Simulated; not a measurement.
Mulliken charges of `C=[C](F)[GaH][AlH2]` from B3LYP/def2-TZVPP (PBE0-D4/def2-TZVP geometry).

```
atom   x (Å)   y (Å)   z (Å)  charge (e)
  C1   0.428  -1.214   2.026      -0.223
  C2   0.492  -0.319   1.046       0.126
  F3   1.421   0.670   1.152      -0.231
 Ga4  -0.651  -0.283  -0.570       0.043
 Al5  -0.333   1.539  -2.272       0.396
  H6   1.087  -1.173   2.888       0.111
  H7  -0.301  -2.011   1.968       0.114
  H8  -1.682  -1.477  -0.582      -0.064
  H9  -1.136   2.909  -2.168      -0.137
 H10   0.676   1.359  -3.489      -0.137
```

Task: By hand: the dipole of these point charges (1 e Å = 4.8032 D).

Result: Σ q r = (-0.265, -0.177, -0.153) e Å, of length 0.354 e Å = 1.70 D.

Task: How does the dipole of the full density compare? (Estimate.)

Result: Computed: (-0.165, -0.165, -0.031) e Å, 1.13 D; the point charges give 1.50 times that, at 21° from its direction.

Point charges leave out the atoms' own dipoles, such as those of lone pairs, and Mulliken's split depends on the basis, so the two needn't agree.

B3LYP here is the variant with VWN-RPA as its local correlation; programs differ in this.

Wall-clock times of runs on this molecule (10 atoms): PBE0-D4/def2-TZVPP single point, 5.5 s; PBE0-D4/def2-TZVP relaxation, 2.4 min; PBE0-D4/def2-TZVP vibrational analysis, 4.3 min. They ran on 4 threads of Arm Neoverse V1. The hosts were shared with other jobs. The program was a development build.
